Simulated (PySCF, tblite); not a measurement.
Isomers of C5H12N2O2Si, one GFN2-xTB conformer each. Single-point energies are computed at PBE0/pcSseg-1 (PySCF, gas phase, no added dispersion term), electronic only.

Problem. Rank them by PBE0/pcSseg-1 energy, lowest first (kJ/mol).
A. `[CH3:1][C:2](=[O:3])[CH2:4][O:5][SiH:6]1[NH:7][CH2:8][CH2:9][NH:10]1` with C1–C2–C4–O5 168°, C2–C4–O5–Si6 29°, C4–O5–Si6–N7 -96°, O5–Si6–N7–C8 -134°, Si6–N7–C8–C9 38°, N7–C8–C9–N10 -36°, C8–C9–N10–Si6 19°
B. `[CH3:1][O:2][Si@H:3]1[N:4]([CH3:5])[CH2:6][CH2:7][N:8]1[CH:9]=[O:10]` with C1–O2–Si3–N4 179°, C7–N8–C9–O10 -177°, O2–Si3–N4–C5 -59°, Si3–N4–C6–C7 9°, N4–C6–C7–N8 -23°, C6–C7–N8–C9 -154°
C. `[CH3:1][CH2:2][O:3][Si:4]1([CH:5]=[O:6])[NH:7][CH2:8][CH2:9][NH:10]1` with C1–C2–O3–Si4 -58°, C2–O3–Si4–C5 -36°, O3–Si4–C5–O6 31°, O3–Si4–N7–C8 -107°, Si4–N7–C8–C9 -30°, N7–C8–C9–N10 38°, C8–C9–N10–Si4 -30°
D. `[CH3:1][C:2](=[O:3])[O:4][C@@H:5]1[CH2:6][CH2:7][Si:8]1([NH2:9])[NH2:10]` with C1–C2–O4–C5 -178°, C2–O4–C5–C6 156°, C7–Si8–N9–H 46° and 176°, C7–Si8–N10–H 107° and -32°, O4–C5–C6–C7 -139°, C5–C6–C7–Si8 18°, C6–C7–Si8–N9 -137°, O4–C5–Si8–C7 133°
E. `[CH3:1][O:2][Si@H:3]1[NH:4][CH2:5][CH2:6][N:7]1[C:8]([CH3:9])=[O:10]` with C1–O2–Si3–N4 173°, C6–N7–C8–C9 5°, O2–Si3–N4–C5 110°, Si3–N4–C5–C6 24°, N4–C5–C6–N7 -29°, C5–C6–N7–C8 -166°
F. `[CH3:1][C:2](=[O:3])[CH2:4][CH2:5][NH:6][C:7](=[O:8])[SiH2:9][NH2:10]` with C1–C2–C4–C5 -158°, C2–C4–C5–N6 -172°, C4–C5–N6–C7 -84°, C5–N6–C7–O8 -3°, N6–C7–Si9–N10 22°

Solution. E (0.0), B (50.2), A (65.1), D (85.7), C (99.0), F (153.4).

As drawn, the lowest has an Si–O bond, which the highest lacks; the highest has an Si–C bond, which the lowest lacks. GFN2-xTB itself gives, in the same order: 0.0, 14.6, 95.9, 259.0, 203.9, 288.5. Both levels put the same isomer lowest; measured from each level's own lowest isomer, the values differ by up to 173.3 kJ/mol (CC(=O)O[C@@H]1CC[Si]1(N)N: 259.0 against 85.7).

Problem. Which frontier levels, dipoles and rotational constants go with these structures?

Solution. 
```json
{"SMILES": "CO[Si@H]1NCCN1C(C)=O", "HOMO (eV, PBE0/pcSseg-1)": "-6.65", "LUMO (eV)": "0.61", "dipole (D)": "3.04", "A, B, C (MHz)": "1368, 1205, 691.5"}
{"SMILES": "CO[Si@H]1N(C)CCN1C=O", "HOMO (eV, PBE0/pcSseg-1)": "-6.42", "LUMO (eV)": "0.45", "dipole (D)": "3.26", "A, B, C (MHz)": "1553, 1102, 685.8"}
{"SMILES": "CC(=O)CO[SiH]1NCCN1", "HOMO (eV, PBE0/pcSseg-1)": "-5.87", "LUMO (eV)": "-0.96", "dipole (D)": "3.83", "A, B, C (MHz)": "3071, 671.6, 585.0"}
{"SMILES": "CC(=O)O[C@@H]1CC[Si]1(N)N", "HOMO (eV, PBE0/pcSseg-1)": "-6.61", "LUMO (eV)": "0.63", "dipole (D)": "0.83", "A, B, C (MHz)": "1728, 922.3, 740.4"}
{"SMILES": "CCO[Si]1(C=O)NCCN1", "HOMO (eV, PBE0/pcSseg-1)": "-6.43", "LUMO (eV)": "-1.28", "dipole (D)": "2.00", "A, B, C (MHz)": "1800, 835.3, 739.8"}
{"SMILES": "CC(=O)CCNC(=O)[SiH2]N", "HOMO (eV, PBE0/pcSseg-1)": "-6.83", "LUMO (eV)": "-0.38", "dipole (D)": "3.89", "A, B, C (MHz)": "2848, 407.2, 387.2"}
```

Problem. What happens when harmonic zero-point energies from GFN2-xTB frequencies are added?

Solution. 
| SMILES | ZPE (kJ/mol) | electronic (kJ/mol) | with ZPE (kJ/mol) |
| --- | --- | --- | --- |
| CO[Si@H]1NCCN1C(C)=O | 458.3 | 0.0 | 0.0 |
| CO[Si@H]1N(C)CCN1C=O | 457.1 | 50.2 | 49.0 |
| CC(=O)CO[SiH]1NCCN1 | 457.8 | 65.1 | 64.6 |
| CC(=O)O[C@@H]1CC[Si]1(N)N | 456.5 | 85.7 | 83.9 |
| CCO[Si]1(C=O)NCCN1 | 461.3 | 99.0 | 102.0 |
| CC(=O)CCNC(=O)[SiH2]N | 442.4 | 153.4 | 137.4 |

The zero-point energies span 18.9 kJ/mol. The order is unchanged.

Wall-clock times with 22 atoms in the input: PBE0/pcSseg-1 NMR shielding in PySCF (6 runs), 63 s to 2.9 min each. They ran on one thread of various Arm Neoverse and Intel Xeon processors. The times give a sense of scale. The hosts were shared, so the times are rough.
